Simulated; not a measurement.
Isolated molecules relaxed with PBE0-D4/def2-TZVP; ΔE leaves out vibrations. CBS: MP2 limit from def2 TZ/QZ plus the TZ coupled-cluster correction, frozen cores. Functionals use def2-TZVPP. Each species was taken in one conformer, which may not be the lowest.

Reaction (cleavage of the Si–Si bond): `[AlH2][O][SiH2][SiH3]` + `COB(C)O` → `COB(C)O[SiH3]` + `[AlH2][O][SiH3]`

```json
{"level": "PBE0-D4", "ΔE (kJ/mol)": "-74.5"}
{"level": "ωB97M-V", "ΔE (kJ/mol)": "-94.8"}
{"level": "PBE", "ΔE (kJ/mol)": "-65.4"}
{"level": "MP2/def2-TZVPP", "ΔE (kJ/mol)": "-101.9"}
```

Problem. What does CCSD(T)/CBS give? (Estimate.)

Solution. The calculation gave: -93.8 kJ/mol. The listed levels differ from it by 19.3, -1.0, 28.4, -8.1 kJ/mol.

Largest T1 diagnostic among the species: 0.013.

In def2-TZVPP, CCSD(T) changes the Hartree–Fock value by +23.6 kJ/mol (the triples alone add +2.8 kJ/mol) and MP2 changes it by +15.5 kJ/mol. From PBE to PBE0 (25 % exact exchange), in def2-TZVPP and without D4, ΔE moves by −8.6 kJ/mol.

CCSD(T)/CBS has its own doubt, a few kJ/mol and more with outer-core shells, so smaller differences from it don't rank the levels.

Wall-clock times of runs on species here: PBE0-D4/def2-TZVP vibrational analysis (3 runs), 22 s to 2.4 min each. They ran on 4 threads of Arm Neoverse V1 or Intel Xeon 6975P-C (where recorded). Some shared hosts; development build.
